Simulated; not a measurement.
Reactions of CH7BSSi2, SMILES `[SiH3]B([SiH3])C=S`.

Computed with an electronic-structure code on PBE0-D4/def2-TZVP structures; ΔE is electronic, products minus reactants. CCSD(T)/CBS is the MP2 limit (def2-TZVPP, def2-QZVPP) plus CCSD(T) − MP2 in def2-TZVPP, frozen cores. This one scheme is used for every species, atoms too. Open shells (•) are unrestricted, without spin–orbit coupling. Spin–orbit coupling would lower the free atoms: a little for B, C, S, Si. Each species was taken in one conformer, which may not be the lowest. Close contacts that the SMILES don't draw, and that count in the energies: S···B 2.16 Å in `[SiH3]B([SiH3])C=S`.

Order these by ΔE at CCSD(T)/CBS, lowest first. (Best estimate.)
A. `[SiH3]B([SiH3])C=S` + H₂ → `[SiH3]B[SiH3]` + `C=S`
B. `[SiH3]B([SiH3])C=S` + CH₃OH → `COC=S` + `[SiH3]B[SiH3]`
C. `[SiH3]B([SiH3])C=S` + CH₄ → `CB([SiH3])[SiH3]` + `C=S`
D. `[SiH3]B([SiH3])C=S` → B• + C• + 7 H• + S• + 2 Si•

A (+10.2 kcal/mol), C (+14.6 kcal/mol), B (+16.6 kcal/mol), D (+921.3 kcal/mol).

Largest T1 diagnostic: 0.021, for `[SiH3]B([SiH3])C=S`.

Wall times of runs on species here: PBE0-D4/def2-TZVP vibrational analysis (7 runs), 0.15 s to 1.9 min each. They ran on 2 threads of various AMD EPYC, Arm Neoverse and Intel Xeon processors (where recorded), plus one NVIDIA H100 GPU for one of the runs. Some shared hosts and GPUs; development build.
